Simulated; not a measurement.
The numbers below are computed, except where a source is named.
All-electron atom: Bh16+ in [Rn] 5f5.

Code: a radial shooting solver on a logarithmic mesh with Libxc functionals. Model: Dirac Kohn-Sham, PBE, spin-unpolarised, spherical densities, point nucleus; open shells are shared between the two j in proportion to 2j + 1.

Energy parts (hartree):
total: -41797.6696
kinetic: 57814.0622
electron-nucleus: -112896.1014
Hartree: 13911.2032
exchange-correlation: -626.8336

Orbitals (lengths in bohr, moments of r in powers of bohr):
| orbital | occ. | eigenvalue (hartree) | <r^4> | <r> |
|---|---|---|---|---|
| 1s1/2 | 2 | -6266.533 | 8.184e-08 | 0.01063 |
| 2s1/2 | 2 | -1256.044 | 0.00001017 | 0.04373 |
| 2p1/2 | 2 | -1215.523 | 5.513e-06 | 0.03451 |
| 2p3/2 | 4 | -906.1397 | 0.00001447 | 0.04706 |
| 3s1/2 | 2 | -341.6446 | 0.0003645 | 0.1153 |
| 3p1/2 | 2 | -323.6069 | 0.0003007 | 0.1074 |
| 3p3/2 | 4 | -249.5320 | 0.0006031 | 0.1297 |
| 3d3/2 | 4 | -223.4886 | 0.0003668 | 0.1109 |
| 3d5/2 | 6 | -210.1840 | 0.0004399 | 0.1171 |
| 4s1/2 | 2 | -104.2514 | 0.006912 | 0.2477 |
| 4p1/2 | 2 | -95.86324 | 0.006794 | 0.2442 |
| 4p3/2 | 4 | -75.08773 | 0.01241 | 0.2855 |
| 4d3/2 | 4 | -62.61330 | 0.01196 | 0.2775 |
| 4d5/2 | 6 | -59.11150 | 0.01388 | 0.2887 |
| 4f5/2 | 6 | -42.73465 | 0.01177 | 0.2685 |
| 4f7/2 | 8 | -41.72085 | 0.01261 | 0.2738 |
| 5s1/2 | 2 | -35.08023 | 0.1003 | 0.4909 |
| 5p1/2 | 2 | -31.46594 | 0.1113 | 0.5012 |
| 5p3/2 | 4 | -25.53538 | 0.1953 | 0.5782 |
| 5d3/2 | 4 | -20.35187 | 0.2524 | 0.6096 |
| 5d5/2 | 6 | -19.44625 | 0.2897 | 0.6315 |
| 6s1/2 | 2 | -14.47474 | 1.262 | 0.9345 |
| 5f5/2 | 2.14286 | -13.25589 | 0.4917 | 0.7051 |
| 5f7/2 | 2.85714 | -13.04922 | 0.5217 | 0.7162 |
| 6p1/2 | 2 | -13.04811 | 1.530 | 0.9782 |
| 6p3/2 | 4 | -11.32877 | 2.499 | 1.109 |

The highest occupied level is 6p3/2 at -308.27 eV. Summed over all electrons, <r^2> = 22.46 bohr^2, which gives a Langevin (diamagnetic) susceptibility term of -17.8 x 10^-6 cm^3/mol. The density falls to 0.001 e/bohr^3 at r = 2.22 bohr. For comparison, the ionisation energy in NIST's Atomic Spectra Database is 374 eV (theoretical). In exact Kohn-Sham theory the highest level is minus the ionisation energy, but local and semilocal functionals leave it too shallow, through self-interaction and a potential that decays too fast; potentials with the right tail come closer.

Beside tabulated values, note that spin-unpolarised runs miss the spin-polarisation part of the exchange energy of open shells.

Cost: the calculation behind this took 0.24 s on one thread (processor not recorded).
